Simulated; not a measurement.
Task: Lr XXV, 79 electrons, occupied as [Xe] 4f14 5d10 5f1 (the NIST ground configuration). Calculated with a radial shooting solver on a logarithmic mesh with Libxc functionals: scalar-relativistic Kohn-Sham, LB94 model potential, spin-polarised, spherical densities, finite nucleus; open shells are filled with parallel spins first (spin-orbit coupling, left out, can overturn this in heavy ions); Fermi nuclear charge, rms radius 5.95 fm (estimated from 0.836 A^(1/3) + 0.57 fm). Some entries of the table are withheld. Estimate them.

orbital,occ.,eigenvalue (eV),r(max) (bohr)
1s down,1,-154823.9,0.006484
1s up,1,-154823.9,0.006484
2s down,1,-30815.03,0.04010
2s up,1,-30815.02,0.04010
2p down,3,-24538.29,0.03563
2p up,3,-24538.27,0.03563
3s up,1,-8515.465,0.1146
3s down,1,-8515.376,0.1146
3p up,3,-6816.643,0.1204
3p down,3,-6816.521,0.1204
3d up,5,-5594.216,0.09913
3d down,5,-5594.134,0.09913
4s up,1,-2747.202,0.2540
4s down,1,-2746.981,0.2540
4p up,3,-2194.920,0.2773
4p down,3,-2194.795,0.2773
4d up,5,-1728.677,0.2795
4d down,5,-1728.570,0.2796
4f up,7,-1268.684,0.2369
4f down,7,-1268.505,0.2370
5s up,1,-1084.056,0.5075
5s down,1,-1083.995,0.5074
5p up,3,-895.7048,0.5680
5p down,3,-895.4996,0.5679
5d up,5,-723.0420,(1)
5d down,5,-722.7474,(2)
5f up,1,(3),0.6746
5f down,0,(4),0.6744

Result: 
(1) 5d up r(max) (bohr): 0.6202
(2) 5d down r(max) (bohr): 0.6201
(3) 5f up eigenvalue (eV): -554.4413
(4) 5f down eigenvalue (eV): -554.1177

The calculation behind this needed 0.31 s of wall time on one thread (processor not recorded).
